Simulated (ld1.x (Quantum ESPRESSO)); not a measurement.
# Cm (Z = 96), TM semilocal: configuration errors across variants

- Element: Cm (Z = 96)
- Generator: ld1.x (Quantum ESPRESSO) 7.5
- Type: norm-conserving Troullier–Martins (semilocal form)
- Functional: LDA (PZ)
- Relativity: scalar-relativistic
- Frozen core: [Rn]
- Valence charge: 10
- Reference configuration: 5f7 6d1 7s2 7p0
- Partial waves: 7s (bound): rc 3.45 bohr; 7p (bound, empty): rc 3.85 bohr; 6d (bound): rc 2.65 bohr; 5f (bound): rc 1.10 bohr
- Local potential: the f channel
- Core correction: none

All-electron excitation energies from the reference (eV): (1) 5f7 6d1 7s1 7p0 7.386; (2) 5f7 6d1 7s0 7p0 20.532; (3) 5f7 6d0 7s0 7p0 39.526; (4) 5f7 6d1 7s0 7p1 12.002; (5) 5f7 6d0 7s2 7p0 5.419; (6) 5f7 6d0 7s2 7p1 1.456; (7) 5f7 6d2 7s1 7p0 2.597; (8) 5f7 6d1 7s2 7p0 spin -6.751; (9) 5f7 6d1 7s1 7p0 spin -0.066.

Spin tests fill each open shell by Hund’s rule, majority spin first.

In the semilocal form every listed channel keeps its own potential, so the choice of the local channel does not act on these tests. It acts once the file is put into the separable form.

A semilocal file is local in each channel, so a ghost entry of none says nothing of the separable form that plane-wave codes build from it.

1 further variants failed, have other tests or too few solved ones, and are left out.

Errors AE − PS in meV (a dash: test not solved or not reliable):

```tsv
change	(1)	(2)	(3)	(4)	(5)	(6)	(7)	(8)	(9)	bound ghosts
base	+9.4	+89	+345	+44	+13	+0.9	-2.9	+13162	+13659	none
local potential the d channel	+9.4	+89	+345	+44	+13	+0.9	-2.9	+13161	+13659	none
wave 6d (bound): rc 2.65 bohr becomes 6d (bound): rc 2.38 bohr	+9.4	+89	+346	+44	+13	+1.6	-2.5	+13157	+13654	none
wave 7s (bound): rc 3.45 bohr becomes 7s (bound): rc 4.48 bohr	+5.3	+6.1	+121	-26	+60	+24	+13	+13151	+13784	none
type ultrasoft, which also changes the form from semilocal to separable; waves now 7s (bound): rcut 3.00, rcutus 3.45 bohr; 7s channel at 1 Ry: rcut 3.00, rcutus 3.45 bohr; 7p (bound): rcut 3.35, rcutus 3.85 bohr; 7p channel at 5.1 Ry: rcut 3.35, rcutus 3.85 bohr; 6d (bound): rcut 2.30, rcutus 2.65 bohr; 6d channel at 2.35 Ry: rcut 2.30, rcutus 2.65 bohr; 5f (bound): rcut 0.95, rcutus 1.10 bohr; 5f channel at 0.05 Ry: rcut 0.95, rcutus 1.10 bohr; local potential all-electron potential smoothed inside 2.95 bohr (lloc = -1); augmentation built from norm-conserving waves at rcut, not smoothed further	–	–	–	–	–	–	–	–	–	not determined
```

Q: Give the same row for: wave 7p (bound): rc 3.85 bohr becomes 7p (bound): rc 3.38 bohr.

A: +9.4, +89, +345, +68, +13, +15, -2.9, +13162, +13659; bound ghosts: none.

Cost: 6 timed runs behind this needed 1.7 to 4.5 s of wall time each (median 3.2 s), on one thread (processor not recorded).
